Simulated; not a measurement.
Results of a calculation; reference values are marked as such.
Ta+, 72 electrons, occupied as [Kr] 4d10 4f14 5s2 5p5 5d4 6s1 (not the ground configuration).

Level of theory: non-relativistic Kohn-Sham, PBE, spin-polarised, spherical densities, point nucleus; open shells are filled with parallel spins first (spin-orbit coupling, left out, can overturn this in heavy ions); relativity is left out, which matters for an element this heavy (a radial shooting solver on a logarithmic mesh with Libxc functionals).

Energy parts (eV):
| part | energy |
|---|---|
| total | -402787.74 |
| kinetic | 402682.35 |
| electron-nucleus | -958572.19 |
| Hartree | 161257.94 |
| exchange-correlation | -8155.84 |

Orbitals (lengths in bohr, moments of r in powers of bohr; r(max) is where P^2 peaks):
orbital,occ.,eigenvalue (eV),<1/r>,<r>,r(max)
1s up,1,-61972.81,72.45,0.02075,0.01377
1s down,1,-61972.72,72.45,0.02075,0.01377
2s up,1,-10160.48,16.98,0.08774,0.07505
2s down,1,-10160.24,16.98,0.08774,0.07505
2p up,3,-9733.086,17.01,0.07423,0.05828
2p down,3,-9732.865,17.01,0.07423,0.05828
3s up,1,-2314.185,6.518,0.2232,0.2064
3s down,1,-2314.092,6.518,0.2232,0.2064
3p up,3,-2116.836,6.468,0.2132,0.1946
3p down,3,-2116.724,6.468,0.2132,0.1946
3d up,5,-1749.013,6.388,0.1871,0.1537
3d down,5,-1748.839,6.388,0.1871,0.1537
4s up,1,-465.0263,2.804,0.4988,0.4653
4s down,1,-464.7880,2.804,0.4988,0.4653
4p up,3,-383.1220,2.710,0.5067,0.4665
4p down,3,-382.8647,2.710,0.5066,0.4666
4d up,5,-234.2250,2.509,0.5256,0.4639
4d down,5,-233.9068,2.510,0.5251,0.4640
5s up,1,-70.0155,1.091,1.203,1.080
5s down,1,-66.9611,1.102,1.193,1.073
5p up,3,-46.8811,0.9741,1.335,1.167
5p down,2,-43.5050,0.9850,1.325,1.157
4f up,7,-41.5869,2.050,0.6190,0.4345
4f down,7,-40.9373,2.063,0.6119,0.4341
5d up,4,-13.5506,0.6670,1.941,1.514
6s up,1,-11.2334,0.3910,3.222,2.826
5d down,0,-9.8924,0.6604,1.978,1.504

The highest occupied level is 6s up at -11.233 eV. The electron density at the nucleus is 2.784e+05 e/bohr^3. Summed over all electrons, <r^2> = 55.79 bohr^2, which gives a Langevin (diamagnetic) susceptibility term of -44.2 x 10^-6 cm^3/mol. Spin moment in Bohr magnetons: 6.

Run time: the run behind this took 0.21 s on one thread (processor not recorded).
